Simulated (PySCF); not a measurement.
# Electron correlation in Ra (radium, neutral)

[Rn] 7s1 8s1, high-spin 3S determinant (an excited configuration). Computed with PySCF 2.14 in aug-cc-pwCVTZ-X2C (12s11p9d5f, 125 functions), with scalar relativity by spin-free X2C-1e. Frozen: [Xe] 4f14 5d10; 10 electrons correlated.

| level | correlation energy (mhartree) |
| --- | --- |
| CCSD | -171.57 |
| (T) | -5.52 |
| CCSD(T) | -177.09 |

Diagnostics: T1 = 0.020, D1 = 0.0884, largest double amplitude 0.046.

The outer electron is Rydberg-like, and this basis confines it to a smaller radius and binds it less than a complete one would.

Cost of the coupled-cluster step: about 70 core-seconds, for 10 correlated electrons.
